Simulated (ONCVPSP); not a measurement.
## holmium (Ho) ONCV: all-electron and pseudo phase curves

```
Element                 : holmium
Generator               : ONCVPSP 4.0.1
Type                    : optimised norm-conserving Vanderbilt (ONCV)
Functional              : LDA (Perdew-Zunger)
Relativity              : scalar-relativistic
Frozen core             : [Kr] 4d10
Valence charge          : 21
Reference configuration : 4f11 5s2 5p6 6s1.5 (charge +0.5)
Partial waves           : 5s+6s: rc 1.80 bohr, ncon 3, nbas 6, qcut 5.5 1/bohr, 2 projectors; 5p: rc 1.55 bohr, ncon 5, nbas 10, qcut 5.2 1/bohr, 2 projectors, debl 1.6 Ha; d scattering state at 0.28 Ha: rc 1.70 bohr, ncon 5, nbas 8, qcut 5.2 1/bohr, 3 projectors, debl 0.3 Ha; 4f: rc 0.70 bohr, ncon 4, nbas 9, qcut 26.5 1/bohr, 2 projectors, debl 1.7 Ha
Local potential         : polynomial inside 0.65 bohr (lpopt 3, dvloc0 0 Ha)
Core correction         : Teter function, fcfact 5.75, rcfact 1.25
```

In the d channel the program set the typed energies aside and used 0.050, 0.350, 0.650 Ha.

The phase is arctan(r·R′/R) of the radial function R(r), unwrapped; energies in Ha, scanned from -3 to 5 Ha. A pole is an energy at which the radial function vanishes at the test radius. The pseudo phase is shifted by a multiple of π to meet the all-electron one at the reference energy, and phase errors are pseudo minus all-electron; the curves can meet again beyond the range given. Levels narrower than the energy grid can be missing from the lists of poles.

Problem. For each channel, where are the poles, and over which energies does the pseudopotential scatter like the atom?

Solution.

```json
{"channel": "s", "radius (bohr)": "1.82", "reference energy (Ha)": "-0.24", "poles, all-electron": "-1.32", "poles, pseudo": "-1.32", "unbroken range about the reference energy with phases within 0.05 rad": "the whole range", "phase error 1 Ha above the reference energy (rad)": "-0.001"}
{"channel": "p", "radius (bohr)": "1.57", "reference energy (Ha)": "-1.07", "poles, all-electron": "1.23", "poles, pseudo": "1.23", "unbroken range about the reference energy with phases within 0.05 rad": "the whole range", "phase error 1 Ha above the reference energy (rad)": "-0.000"}
{"channel": "d", "radius (bohr)": "1.73", "reference energy (Ha)": "0.05", "poles, all-electron": "2.60", "poles, pseudo": "2.60", "unbroken range about the reference energy with phases within 0.05 rad": "the whole range", "phase error 1 Ha above the reference energy (rad)": "+0.000"}
{"channel": "f", "radius (bohr)": "0.71", "reference energy (Ha)": "-0.24", "poles, all-electron": "none", "poles, pseudo": "none", "unbroken range about the reference energy with phases within 0.05 rad": "the whole range", "phase error 1 Ha above the reference energy (rad)": "+0.000"}
```

Note: ghosts flagged at negative energy: s at -444.4 eV, p at -101.3 eV, d at -146.2 eV; GHOST(+) flagged for d at 199.9 eV. A true bound ghost makes a file unfit for plane-wave use.

Phases in the s channel:

```
E (Ha)  all-electron  pseudo
 -2.98         0.748   0.747
 -2.54        -0.233  -0.233
 -2.10        -1.175  -1.175
 -1.66        -1.464  -1.464
 -1.22        -1.594  -1.594
 -0.78        -1.679  -1.679
 -0.34        -1.753  -1.753
  0.10        -1.832  -1.832
  0.54        -1.936  -1.936
  0.98        -2.100  -2.102
  1.42        -2.418  -2.424
  1.86        -3.068  -3.092
  2.30        -3.795  -3.824
  2.74        -4.174  -4.197
  3.18        -4.357  -4.377
  3.62        -4.460  -4.480
  4.06        -4.527  -4.548
  4.50        -4.574  -4.599
  4.94        -4.610  -4.641
```

The ONCVPSP run behind this took 6.8 s on one thread (processor not recorded).
